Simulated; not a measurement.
All-electron atom: Es91+ in [He] 2s2 2p4.

All-electron calculation, scalar-relativistic Kohn-Sham, SCAN, spin-polarised, spherical densities, finite nucleus; open shells are filled with parallel spins first (spin-orbit coupling, left out, can overturn this in heavy ions); meta-GGA in the generalised Kohn-Sham scheme; Fermi nuclear charge, rms radius 5.85 fm (estimated from 0.836 A^(1/3) + 0.57 fm). Program: a radial shooting solver on a logarithmic mesh with Libxc functionals.

Energy parts (eV):
total: -522548.42
kinetic: 695051.85
electron-nucleus: -1235077.45
Hartree: 22098.71
exchange-correlation: -4621.53

Orbitals (lengths in bohr, moments of r in powers of bohr; <r^-3> diverges for s and p1/2; r(max) is where P^2 peaks):
| orbital | occ. | eigenvalue (eV) | <r^-3> | <r> | r(max) |
|---|---|---|---|---|---|
| 1s up | 1 | -150295.4 | - | 0.01218 | 0.007058 |
| 1s down | 1 | -150232.8 | - | 0.01217 | 0.007056 |
| 2s up | 1 | -37048.90 | - | 0.05014 | 0.04246 |
| 2s down | 1 | -36947.38 | - | 0.05020 | 0.04249 |
| 2p up | 3 | -31938.59 | 69090 | 0.04738 | 0.03688 |
| 2p down | 1 | -31823.04 | 68940 | 0.04745 | 0.03693 |

The highest occupied level is 2p down at -31823 eV. The spin density at the nucleus is -1052 e/bohr^3 (1s -3670, 2s 2618). Summed over all electrons, <r^2> = 0.01741 bohr^2, which gives a Langevin (diamagnetic) susceptibility term of -0.0138 x 10^-6 cm^3/mol.

Time and hardware: the calculation behind this needed 0.12 s (wall time) on one thread (processor not recorded).
